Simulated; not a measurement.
System: GeHCl, charge 0, singlet. The singlet is the ground state, as in other simple halogermylenes. GeHCl (SMILES [Cl][GeH]).
B3LYP-D3(BJ)/def2-TZVP minimum from the program:
```xyz
3

Ge     0.5332    -0.1443     0.5057
H      1.6326    -0.3303    -0.6493
Cl    -1.0996     0.2911    -0.9138
```
Charge 0, spin multiplicity 1.

Total energies in def2-TZVPP, 12 correlated electrons, 19 frozen orbitals. UHF or UKS for unpaired electrons; spin-orbit terms are left out. Cores are frozen in correlated methods (noble-gas shells, and filled d and f shells in the p block). No relativity. The restricted determinant of HClGe ([Cl][GeH], singlet) is unstable towards broken spin symmetry in at least one set run.

```json
[
 {"method": "HF", "program": "unnamed code", "energy (Eh)": "-2535.47751", "minus CCSDT(Q) (mEh)": "330.10"},
 {"method": "MP2", "program": "unnamed code", "energy (Eh)": "-2535.76093", "minus CCSDT(Q) (mEh)": "46.68"},
 {"method": "CCSD", "program": "unnamed code", "energy (Eh)": "-2535.79289", "minus CCSDT(Q) (mEh)": "14.72"},
 {"method": "CCSD(T)", "program": "unnamed code", "energy (Eh)": "-2535.80594", "minus CCSDT(Q) (mEh)": "1.67"},
 {"method": "CCSDT(Q)", "program": "unnamed code", "energy (Eh)": "-2535.80761", "minus CCSDT(Q) (mEh)": "0.00"}
]
```

Rough core times of the program's runs on a shared machine: CCSD(T) under 20 s, CCSDT(Q) 3 min.
